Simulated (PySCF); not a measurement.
# Nuclear repulsion and electron count by hand

System: H₃S, charge +1, singlet, at a GFN2-xTB geometry. Level: R2SCAN/6-311G** (PySCF). Sums are taken with unrounded values, so a last digit can differ.

Coordinates (Å):

```
atom         x         y         z
----  --------  --------  --------
S1     0.10558  -0.00191   0.04614
H2    -0.31822   0.99705  -0.76566
H3    -0.35083  -0.98045  -0.77282
H4    -1.02027   0.01392   0.80030
```

Task: Work out the nuclear repulsion energy and the numbers of alpha and beta electrons.

Result: In atomic units each pair adds Z_i Z_j / r_ij, with r in bohr (1 bohr = 0.529177 Å).
| pair | r (Å) | r (bohr) | Z_i Z_j | term (Eh) |
|---|---|---|---|---|
| S1-H2 | 1.3552 | 2.5609 | 16 | 6.2477 |
| S1-H3 | 1.3552 | 2.5609 | 16 | 6.2477 |
| S1-H4 | 1.3552 | 2.5609 | 16 | 6.2477 |
| H2-H3 | 1.9778 | 3.7375 | 1 | 0.2676 |
| H2-H4 | 1.9778 | 3.7375 | 1 | 0.2676 |
| H3-H4 | 1.9778 | 3.7375 | 1 | 0.2676 |
The sum is 19.5458 Eh; PySCF gives 19.5458 Eh. The atomic numbers add up to 19, so at charge +1 there are 18 electrons; multiplicity 1 means 0 unpaired, so 9 alpha and 9 beta.
